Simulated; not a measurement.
`O=CBF` + `O[SiH3]` → `O=CBO[SiH3]` + H–F  (ligand exchange at a B–F bond)

Calculated with an electronic-structure code (gas phase, PBE0-D4/def2-TZVP geometries, no zero-point term in ΔE). CCSD(T)/CBS adds triple-zeta CCSD(T) − MP2 to the extrapolated MP2 energy (def2 sets, frozen cores). This one scheme is used for every species. Functionals use def2-TZVPP. HSE06 is defined as in plane-wave codes. Each species was taken in one conformer, which may not be the lowest.

`O=CBF`:

Cartesian coordinates in Å:
```
O 0.880 1.440 0.576
C -0.004 0.815 0.039
B 0.032 -0.787 -0.022
F -0.966 -1.398 -0.624
H -0.862 1.359 -0.422
H 0.920 -1.429 0.452
```

`O[SiH3]`:

```xyz
6

O    -0.981    0.068   -0.821
Si    0.199   -0.149    0.307
H    -0.866    0.772   -1.460
H     1.510   -0.467   -0.323
H    -0.244   -1.286    1.145
H     0.381    1.063    1.153
```

`O=CBO[SiH3]`:

Z-matrix (Å, degrees):
```
Si
O 1 1.678
H 1 1.480 2 111.0
H 1 1.480 2 111.0 3 -126.6
H 1 1.485 2 103.4 3 116.7
B 2 1.332 1 134.2 3 63.2
C 6 1.614 2 116.4 1 0.0
H 6 1.198 2 120.4 1 -180.0
O 7 1.213 6 118.7 2 0.1
H 7 1.112 6 122.5 2 -179.9
```

H–F:

```xyz
2

F    -0.056    0.170    0.424
H     0.056   -0.170   -0.424
```

```csv
level,ΔE (eV)
PBE-D4,-0.10
HSE06-D4,-0.10
r2SCANh,-0.06
RPA@PBE/def2-TZVPP,-0.06
CCSD(T)/def2-SVP,-0.12
HF/def2-TZVPP,0.10
CCSD/def2-TZVPP,-0.07
HF/CBS(def2),0.10
```

(1) What does CCSD(T)/CBS give? (Best estimate.)

(2) What do rigid-rotor, harmonic-oscillator terms from PBE0-D4/def2-TZVP frequencies (298.15 K, 1 bar) make of the CCSD(T)/CBS value? (Best estimate.)

Largest T1 diagnostic among the species: 0.015.

## Answers

(1) Computed: -0.13 eV. The listed levels differ from it by 0.03, 0.03, 0.07, 0.07, 0.01, 0.23, 0.06, 0.23 eV.

(2) The calculation gave: ΔZPE = 0.00 eV, ΔH = -0.13 eV, ΔS = -45 J/(mol·K), ΔG = +0.01 eV. Modes under 50 cm⁻¹ make the entropy rough.

The D4 term adds −0.11 eV with B3LYP and −0.06 eV with PBE0; it sums over pairs of atoms, weighted by their polarisabilities, and B3LYP, whose exchange is more repulsive, gets the larger term. From BLYP to BHLYP (50 % exact exchange), in def2-TZVPP and without D4, ΔE moves by −0.04 eV.

B3LYP here is the variant with VWN-RPA as its local correlation; programs differ in this.

CCSD(T)/CBS has its own doubt, a few kJ/mol and more with outer-core shells, so smaller differences from it don't rank the levels.

Wall times of runs on species here (2 to 10 atoms): CCSD(T)/def2-SVP single point (4 runs), 0.15 to 3.7 s each; PBE0-D4/def2-TZVPP single point (4 runs), 0.15 to 2.2 s each; PBE-D4/def2-TZVPP single point (4 runs), 0.2 to 2.2 s each; CCSD(T)/def2-TZVPP single point (4 runs), 0.25 s to 1.7 min each; PBE0-D4/def2-TZVP relaxation (4 runs), 0.76 to 74 s each; PBE0-D4/def2-TZVP vibrational analysis (4 runs), 1.2 s to 1.9 min each. They ran on 2 to 4 threads of Intel Xeon Platinum 8488C (where recorded). Some hosts were shared, so the times are rough. The program was a development build.
